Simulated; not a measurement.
Molecule: hydrogen fluoride with 4 H2O, sum formula H9O4F (charge 0, singlet). 
Coordinates optimised at B3LYP-D3(BJ)/def2-TZVP:
SMILES: F.O.O.O.O
```xyz
14

F      0.9727     1.3683    -1.4340
H     -0.0002     1.3593    -1.2700
O     -1.8006    -0.0199     1.3232
H     -1.1141    -0.7353     1.3400
H     -1.7328     0.4326     2.1693
O      2.0889    -0.8161    -0.3025
H      1.7377    -0.0358    -0.7789
H      2.9345    -0.5450     0.0671
O     -1.4388     1.2465    -0.9742
H     -1.6285     0.8231    -0.0925
H     -1.9799     2.0376    -1.0479
O      0.1688    -1.8392     1.3027
H     -0.0241    -2.7255     0.9824
H      0.9068    -1.4971     0.7425
```
Charge 0, spin multiplicity 1.

Total electronic energies in hartree. Correlated levels leave the core frozen unless marked. Spin-orbit coupling is left out. No relativistic terms. CBS marks a two-point X^-3 extrapolation of the correlation energy; Hartree-Fock from the larger set.

| level | program | energy (Eh) |
|---|---|---|
| HF/aug-cc-pVTZ | unnamed code | -404.34180 |
| HF/cc-pwCVTZ | unnamed code | -404.33234 |
| HF/cc-pVQZ | unnamed code | -404.36715 |
| revPBE-D4/def2-TZVPD | unnamed code + dftd4 | [?] |
| B3LYP-D4/def2-TZVPD | unnamed code + dftd4 | -406.42940 |
| PBE0/STO-3G | unnamed code | -399.98293 |
| PBE0/def2-SVP | unnamed code | -405.46247 |
| PBE0/def2-QZVPP | unnamed code | -406.01271 |
| HSE06/def2-TZVPD | unnamed code | -405.96565 |
| RPA@PBE/cc-pVTZ | unnamed code | [?] |
| RI-MP2/cc-pVTZ | unnamed code | -405.67701 |
| CCSD(T)/STO-3G | unnamed code | -398.73773 |
| CCSD(T)/aug-cc-pVDZ | unnamed code | -405.42278 |
| CCSD(T)/cc-pwCVTZ | unnamed code | -405.76326 |
| CCSD(T)/CBS(cc-pVTZ,cc-pVQZ) | unnamed code | -405.9543 |

Task: What belongs in the gaps?

Result: 
- revPBE-D4/def2-TZVPD, energy (Eh): -406.29043
- RPA@PBE/cc-pVTZ, energy (Eh): -406.32690
